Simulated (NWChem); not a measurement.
```json
[
 {"": "A", "SMILES": "[Cl][Nb]([Cl])([Cl])([Cl])[Cl]", "formula": "NbCl5", "geometry optimised at": "PBE-D3(BJ)/def2-SVP"},
 {"": "B", "SMILES": "[CH3][ZrH2][CH3]", "formula": "C2H8Zr", "geometry optimised at": "PBE0/def2-SVP"},
 {"": "C", "SMILES": "[Ge]=[Se]", "formula": "GeSe, singlet", "geometry optimised at": "PBE0-D3(BJ)/def2-TZVP"},
 {"": "D", "SMILES": "[CH3][W](=[NH])(=[O])[F]", "formula": "CH4FNOW", "geometry optimised at": "PBE0/def2-SVP"}
]
```

Rank by dipole moment, lowest first, as NWChem gives it at B3LYP/def2-SVP; def2 core potentials past Kr.

A (0.00 D), B (1.30 D), C (1.59 D), D (2.07 D)
